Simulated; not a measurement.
Species: Si29H35(Cl)1 nanodot, groups spread as far apart as possible (charge 0, multiplicity 1).

Calculation: PBE-D3(BJ)/def2-SVP. No frequencies were computed at this level.

Input:
```yaml
crystal:
  periodic: [false, false, false]
  atoms:
    - { symbol: Si, position_ang: [0.016707, 0.016707, -0.012876] }
    - { symbol: Si, position_ang: [-1.358358, -1.358346, 1.412226] }
    - { symbol: Si, position_ang: [-1.398004, 1.398728, -1.409125] }
    - { symbol: Si, position_ang: [1.398711, -1.398016, -1.40913] }
    - { symbol: Si, position_ang: [1.410106, 1.410089, 1.392577] }
    - { symbol: Si, position_ang: [-2.675338, -2.67531, -0.076826] }
    - { symbol: Si, position_ang: [-2.730335, -0.054364, -2.737549] }
    - { symbol: Si, position_ang: [-2.728218, 0.061694, 2.744029] }
    - { symbol: Si, position_ang: [-2.734643, 2.724486, 0.0475] }
    - { symbol: Si, position_ang: [-0.054397, -2.730329, -2.737553] }
    - { symbol: Si, position_ang: [0.06167, -2.728223, 2.744024] }
    - { symbol: Si, position_ang: [0.054368, 2.738206, -2.739902] }
    - { symbol: Si, position_ang: [-0.046781, 2.737754, 2.728245] }
    - { symbol: Si, position_ang: [2.724458, -2.734671, 0.047491] }
    - { symbol: Si, position_ang: [2.738202, 0.054344, -2.739907] }
    - { symbol: Si, position_ang: [2.737758, -0.046814, 2.72824] }
    - { symbol: Si, position_ang: [2.743009, 2.74298, -0.059791] }
    - { symbol: Si, position_ang: [-4.105073, -1.474703, -1.499085] }
    - { symbol: Si, position_ang: [-4.093031, 1.469518, 1.474728] }
    - { symbol: Si, position_ang: [-1.474749, -4.105055, -1.499089] }
    - { symbol: Si, position_ang: [-1.473121, -1.473098, -4.09917] }
    - { symbol: Si, position_ang: [-1.469036, 1.488997, 4.096698] }
    - { symbol: Si, position_ang: [-1.481301, 4.087309, 1.471961] }
    - { symbol: Si, position_ang: [1.469477, -4.093049, 1.474718] }
    - { symbol: Si, position_ang: [1.488989, -1.469058, 4.096693] }
    - { symbol: Si, position_ang: [1.483501, 1.483492, -4.096818] }
    - { symbol: Si, position_ang: [1.480223, 4.099304, -1.483161] }
    - { symbol: Si, position_ang: [4.087296, -1.481347, 1.471951] }
    - { symbol: Si, position_ang: [4.099317, 1.480183, -1.483166] }
    - { symbol: H, position_ang: [-3.567573, 0.8247, -3.579064] }
    - { symbol: H, position_ang: [-3.559558, -0.822395, 3.584887] }
    - { symbol: H, position_ang: [-3.584269, 3.569647, -0.81717] }
    - { symbol: H, position_ang: [0.824656, -3.567575, -3.579071] }
    - { symbol: H, position_ang: [-0.822426, -3.559555, 3.584882] }
    - { symbol: H, position_ang: [-0.806486, 3.589517, -3.587044] }
    - { symbol: H, position_ang: [0.816165, 3.588363, 3.574142] }
    - { symbol: H, position_ang: [3.569608, -3.584305, -0.817182] }
    - { symbol: H, position_ang: [3.589503, -0.806517, -3.587051] }
    - { symbol: H, position_ang: [3.588377, 0.816121, 3.574137] }
    - { symbol: H, position_ang: [3.59043, 3.590391, 0.805017] }
    - { symbol: H, position_ang: [-4.815341, -2.386306, -2.415698] }
    - { symbol: H, position_ang: [-5.211537, -0.78008, -0.835967] }
    - { symbol: H, position_ang: [-5.182424, 0.775332, 0.784104] }
    - { symbol: H, position_ang: [-4.824446, 2.374694, 2.37887] }
    - { symbol: H, position_ang: [-2.386361, -4.815312, -2.415702] }
    - { symbol: H, position_ang: [-0.780136, -5.211528, -0.835975] }
    - { symbol: H, position_ang: [-2.375249, -2.375216, -4.836199] }
    - { symbol: H, position_ang: [-0.780032, -0.780015, -5.187308] }
    - { symbol: H, position_ang: [-2.382385, 2.394389, 4.815771] }
    - { symbol: H, position_ang: [-0.784332, 0.806145, 5.196441] }
    - { symbol: H, position_ang: [-2.391174, 4.806345, 2.382195] }
    - { symbol: H, position_ang: [-0.802641, 5.188312, 0.785637] }
    - { symbol: H, position_ang: [0.775279, -5.182434, 0.784093] }
    - { symbol: H, position_ang: [2.374648, -4.824475, 2.378857] }
    - { symbol: H, position_ang: [0.806146, -0.78435, 5.196438] }
    - { symbol: H, position_ang: [2.394373, -2.382419, 4.815762] }
    - { symbol: H, position_ang: [0.800245, 0.800245, -5.197408] }
    - { symbol: H, position_ang: [2.392066, 2.39205, -4.818893] }
    - { symbol: H, position_ang: [0.797086, 5.195754, -0.792498] }
    - { symbol: H, position_ang: [2.384433, 4.830595, -2.388577] }
    - { symbol: H, position_ang: [4.806324, -2.391229, 2.382183] }
    - { symbol: H, position_ang: [5.188305, -0.802697, 0.785627] }
    - { symbol: H, position_ang: [5.195761, 0.797033, -0.792506] }
    - { symbol: H, position_ang: [4.830616, 2.384387, -2.388581] }
    - { symbol: Cl, position_ang: [-3.837659, -3.837621, 1.213515] }
basis:
  gaussian: { orbitals: def2-svp }
hamiltonian:
  xc: pbe
  dispersion: d3bj
relax:
  max_steps: 150
  f_tol: 0.02
scf:
  lower_state_search: "off"
```

Output:

```
Functional definition: PBE
these checks for a lower state are left out or cut short: stability, starts, cluster_reference, orbital_swaps, neighbouring_geometries, increment
7909 factors; their error is unknown
mean field evaluation 1: about -241348.5925 eV, gradient 4.2e1 eV
mean field evaluation 2: about -241344.0811 eV, gradient 6.0e1 eV
mean field evaluation 4: about -241356.1258 eV, gradient 5.6e0 eV
mean field evaluation 8: about -241356.2356 eV, gradient 7.2e-1 eV
mean field evaluation 16: about -241355.3417 eV, gradient 2.9e-3 eV
mean field -241355.34174410 eV, -8869.6452125693 hartree, gradient 6.0e-6 eV, S^2 0.000000; 0 other end points of the search recorded, 0 dependent functions left out
reference -241355.34184131 eV, -8869.6452161417 hartree; 229, 229 occupied and 486, 486 virtual orbitals, 7909 factors
relax step   1: F+E_penalty+E_count = -241360.60893582 eV  Δ(F+E_penalty+E_count) = +0.000e0 eV  max|allowed force component| = 5.451e-1 eV/Å  Δτ_max = 0.0000 Å  (24 SCF iters, accepted)
these checks for a lower state are left out or cut short: stability, starts, cluster_reference, orbital_swaps, neighbouring_geometries, increment
7909 factors; their error is unknown
mean field evaluation 32: about -241355.9802 eV, gradient 4.6e-3 eV
mean field -241355.98019993 eV, -8869.6686753882 hartree, gradient 6.9e-6 eV, S^2 0.000000; 0 other end points of the search recorded, 0 dependent functions left out
reference -241355.98029737 eV, -8869.6686789692 hartree; 229, 229 occupied and 486, 486 virtual orbitals, 7909 factors
relax step   2: F+E_penalty+E_count = -241361.33250583 eV  Δ(F+E_penalty+E_count) = -7.236e-1 eV  max|allowed force component| = 3.482e-1 eV/Å  Δτ_max = 0.1931 Å  (22 SCF iters, accepted)
these checks for a lower state are left out or cut short: stability, starts, cluster_reference, orbital_swaps, neighbouring_geometries, increment
7909 factors; their error is unknown
mean field -241356.17260823 eV, -8869.6757462627 hartree, gradient 1.7e-6 eV, S^2 0.000000; 0 other end points of the search recorded, 0 dependent functions left out
reference -241356.17270579 eV, -8869.6757498481 hartree; 229, 229 occupied and 486, 486 virtual orbitals, 7909 factors
relax step   3: F+E_penalty+E_count = -241361.50614660 eV  Δ(F+E_penalty+E_count) = -1.736e-1 eV  max|allowed force component| = 3.783e-1 eV/Å  Δτ_max = 0.1287 Å  (22 SCF iters, accepted)
these checks for a lower state are left out or cut short: stability, starts, cluster_reference, orbital_swaps, neighbouring_geometries, increment
7909 factors; their error is unknown
mean field -241356.23732450 eV, -8869.6781245420 hartree, gradient 2.5e-6 eV, S^2 0.000000; 0 other end points of the search recorded, 0 dependent functions left out
reference -241356.23742226 eV, -8869.6781281345 hartree; 229, 229 occupied and 486, 486 virtual orbitals, 7909 factors
relax step   4: F+E_penalty+E_count = -241361.56248815 eV  Δ(F+E_penalty+E_count) = -5.634e-2 eV  max|allowed force component| = 6.324e-2 eV/Å  Δτ_max = 0.0638 Å  (22 SCF iters, accepted)
these checks for a lower state are left out or cut short: stability, starts, cluster_reference, orbital_swaps, neighbouring_geometries, increment
7909 factors; their error is unknown
mean field -241356.24007045 eV, -8869.6782254539 hartree, gradient 2.4e-6 eV, S^2 0.000000; 0 other end points of the search recorded, 0 dependent functions left out
reference -241356.24016823 eV, -8869.6782290470 hartree; 229, 229 occupied and 486, 486 virtual orbitals, 7909 factors
relax step   5: F+E_penalty+E_count = -241361.56637838 eV  Δ(F+E_penalty+E_count) = -3.890e-3 eV  max|allowed force component| = 2.900e-2 eV/Å  Δτ_max = 0.0464 Å  (22 SCF iters, accepted)
these checks for a lower state are left out or cut short: stability, starts, cluster_reference, orbital_swaps, neighbouring_geometries, increment
7909 factors; their error is unknown
mean field evaluation 64: about -241356.2349 eV, gradient 3.6e-4 eV
mean field -241356.23494576 eV, -8869.6780371247 hartree, gradient 2.3e-6 eV, S^2 0.000000; 0 other end points of the search recorded, 0 dependent functions left out
reference -241356.23504353 eV, -8869.6780407178 hartree; 229, 229 occupied and 486, 486 virtual orbitals, 7909 factors
relax step   6: F+E_penalty+E_count = -241361.56414229 eV  Δ(F+E_penalty+E_count) = +2.236e-3 eV  max|allowed force component| = 3.685e-2 eV/Å  Δτ_max = 0.0367 Å  (21 SCF iters, rejected (line search))
these checks for a lower state are left out or cut short: stability, starts, cluster_reference, orbital_swaps, neighbouring_geometries, increment
7909 factors; their error is unknown
mean field -241356.23900978 eV, -8869.6781864747 hartree, gradient 2.2e-6 eV, S^2 0.000000; 0 other end points of the search recorded, 0 dependent functions left out
reference -241356.23910758 eV, -8869.6781900689 hartree; 229, 229 occupied and 486, 486 virtual orbitals, 7909 factors
relax step   7: F+E_penalty+E_count = -241361.56732990 eV  Δ(F+E_penalty+E_count) = -9.515e-4 eV  max|allowed force component| = 4.386e-3 eV/Å  Δτ_max = 0.0183 Å  (22 SCF iters, accepted)
Total energy: -241361.56742770 eV, -8869.8740022217 hartree
Atom 0 at     0.018847     0.018767    -0.015157 Å, force     0.001254     0.000346    -0.001879 eV/Å
Atom 1 at    -1.330113    -1.330317     1.355288 Å, force    -0.000363    -0.000318    -0.000041 eV/Å
Atom 2 at    -1.354004     1.367778    -1.366800 Å, force     0.001189     0.000583     0.001309 eV/Å
Atom 3 at     1.367824    -1.354069    -1.366740 Å, force     0.000906     0.001247     0.001463 eV/Å
Atom 4 at     1.371959     1.371848     1.352037 Å, force     0.000624     0.000452    -0.001132 eV/Å
Atom 5 at    -2.680376    -2.679497    -0.018665 Å, force    -0.001097    -0.001753     0.004386 eV/Å
Atom 6 at    -2.711489     0.004174    -2.731795 Å, force     0.000300     0.000574    -0.000246 eV/Å
Atom 7 at    -2.719281    -0.002078     2.717739 Å, force    -0.001051    -0.001252    -0.001832 eV/Å
Atom 8 at    -2.725627     2.715586    -0.000260 Å, force     0.000733     0.000519    -0.001084 eV/Å
Atom 9 at     0.003796    -2.711383    -2.731532 Å, force    -0.000773     0.001441    -0.000978 eV/Å
Atom 10 at    -0.001220    -2.718998     2.718166 Å, force    -0.000218    -0.001242    -0.001599 eV/Å
Atom 11 at     0.008948     2.731415    -2.725780 Å, force     0.000030    -0.000416    -0.000771 eV/Å
Atom 12 at    -0.002828     2.723618     2.712156 Å, force    -0.000347    -0.000847    -0.000635 eV/Å
Atom 13 at     2.715895    -2.725504    -0.000199 Å, force     0.000416     0.000736    -0.001247 eV/Å
Atom 14 at     2.731469     0.008840    -2.725758 Å, force    -0.000593    -0.000276    -0.001208 eV/Å
Atom 15 at     2.724095    -0.002586     2.712178 Å, force    -0.000478     0.000007     0.000248 eV/Å
Atom 16 at     2.733833     2.733734    -0.009073 Å, force    -0.001214    -0.000867     0.001151 eV/Å
Atom 17 at    -4.075820    -1.462033    -1.476935 Å, force     0.002029     0.000695    -0.001708 eV/Å
Atom 18 at    -4.083649     1.459248     1.466154 Å, force     0.000747    -0.000106     0.000839 eV/Å
Atom 19 at    -1.462487    -4.075443    -1.476256 Å, force    -0.001824    -0.000509     0.001214 eV/Å
Atom 20 at    -1.460202    -1.460065    -4.094450 Å, force    -0.000884    -0.000816    -0.000839 eV/Å
Atom 21 at    -1.468433     1.469888     4.073887 Å, force    -0.002674    -0.001471     0.001247 eV/Å
Atom 22 at    -1.473858     4.080805     1.461691 Å, force     0.000335     0.000171     0.000693 eV/Å
Atom 23 at     1.459810    -4.083520     1.466389 Å, force     0.000372     0.000733     0.001015 eV/Å
Atom 24 at     1.470648    -1.468064     4.074120 Å, force     0.000242    -0.000779    -0.000556 eV/Å
Atom 25 at     1.480034     1.479942    -4.082918 Å, force    -0.000007    -0.000026     0.000804 eV/Å
Atom 26 at     1.476279     4.091617    -1.473487 Å, force     0.000420     0.000389     0.000987 eV/Å
Atom 27 at     4.081156    -1.473734     1.461722 Å, force     0.000152     0.000610     0.000546 eV/Å
Atom 28 at     4.091696     1.476153    -1.473475 Å, force     0.000367     0.000306     0.001160 eV/Å
Atom 29 at    -3.583122     0.887048    -3.595437 Å, force     0.000507     0.000449    -0.000241 eV/Å
Atom 30 at    -3.567057    -0.912917     3.573228 Å, force    -0.000715     0.003936     0.001153 eV/Å
Atom 31 at    -3.594453     3.577386    -0.887742 Å, force     0.000669     0.000373    -0.001050 eV/Å
Atom 32 at     0.886552    -3.583199    -3.595109 Å, force    -0.000038    -0.000267     0.000145 eV/Å
Atom 33 at    -0.908449    -3.566992     3.577154 Å, force    -0.001297    -0.001086    -0.002340 eV/Å
Atom 34 at    -0.873781     3.597782    -3.594780 Å, force    -0.000424    -0.000381     0.000420 eV/Å
Atom 35 at     0.879297     3.593124     3.578877 Å, force    -0.000291    -0.001133     0.000350 eV/Å
Atom 36 at     3.577664    -3.594348    -0.887694 Å, force     0.000391     0.000727    -0.001135 eV/Å
Atom 37 at     3.597822    -0.873923    -3.594738 Å, force    -0.000302    -0.000335     0.000356 eV/Å
Atom 38 at     3.593619     0.879650     3.578766 Å, force    -0.000852     0.000212    -0.000284 eV/Å
Atom 39 at     3.601470     3.601354     0.873770 Å, force    -0.000516    -0.000534     0.000134 eV/Å
Atom 40 at    -4.689279    -2.454307    -2.435787 Å, force    -0.001672     0.001138     0.002947 eV/Å
Atom 41 at    -5.186125    -0.757017    -0.750923 Å, force    -0.001440     0.000921     0.001250 eV/Å
Atom 42 at    -5.193807     0.740023     0.751520 Å, force    -0.001669     0.003526    -0.000539 eV/Å
Atom 43 at    -4.710089     2.433700     2.435804 Å, force     0.001435     0.000937     0.000592 eV/Å
Atom 44 at    -2.456532    -4.688789    -2.433200 Å, force     0.002811    -0.002672    -0.000924 eV/Å
Atom 45 at    -0.756423    -5.185976    -0.751550 Å, force    -0.000102    -0.000991     0.002527 eV/Å
Atom 46 at    -2.431318    -2.431300    -4.723433 Å, force    -0.000975    -0.000930     0.001570 eV/Å
Atom 47 at    -0.740380    -0.740304    -5.200890 Å, force    -0.000413    -0.000594     0.000342 eV/Å
Atom 48 at    -2.440339     2.446160     4.694263 Å, force    -0.000308     0.000125    -0.000205 eV/Å
Atom 49 at    -0.751070     0.760525     5.188960 Å, force    -0.000671    -0.000268    -0.000135 eV/Å
Atom 50 at    -2.445713     4.702716     2.436971 Å, force     0.000091    -0.000168     0.000202 eV/Å
Atom 51 at    -0.764197     5.194474     0.742397 Å, force     0.000314    -0.000094    -0.000120 eV/Å
Atom 52 at     0.740830    -5.193762     0.751625 Å, force     0.002919    -0.001499    -0.000263 eV/Å
Atom 53 at     2.434294    -4.709946     2.436020 Å, force     0.001063     0.001499     0.000464 eV/Å
Atom 54 at     0.761222    -0.750765     5.189198 Å, force    -0.000428    -0.000798    -0.000266 eV/Å
Atom 55 at     2.446838    -2.440054     4.694492 Å, force     0.000079    -0.000405    -0.000299 eV/Å
Atom 56 at     0.769967     0.769882    -5.202297 Å, force    -0.000098    -0.000105    -0.000118 eV/Å
Atom 57 at     2.455767     2.455649    -4.698206 Å, force     0.000124     0.000138    -0.000896 eV/Å
Atom 58 at     0.762111     5.204038    -0.756701 Å, force     0.000088     0.000333    -0.000017 eV/Å
Atom 59 at     2.445821     4.715650    -2.449688 Å, force     0.000675    -0.000039    -0.000701 eV/Å
Atom 60 at     4.702980    -2.445638     2.437010 Å, force    -0.000153     0.000080     0.000137 eV/Å
Atom 61 at     5.194868    -0.764143     0.742433 Å, force     0.000035     0.000231    -0.000120 eV/Å
Atom 62 at     5.204098     0.761966    -0.756679 Å, force     0.000321     0.000107    -0.000060 eV/Å
Atom 63 at     4.715754     2.445678    -2.449675 Å, force    -0.000096     0.000654    -0.000738 eV/Å
Atom 64 at    -3.864347    -3.858151     1.278388 Å, force     0.002350    -0.001223    -0.003446 eV/Å
Dipole moment:     0.176646     0.176324    -0.122968 e Å
Checks for a lower state left out: stability, starts, cluster_reference, orbital_swaps, neighbouring_geometries, increment
```

Cost: roughly 13 core-minutes.
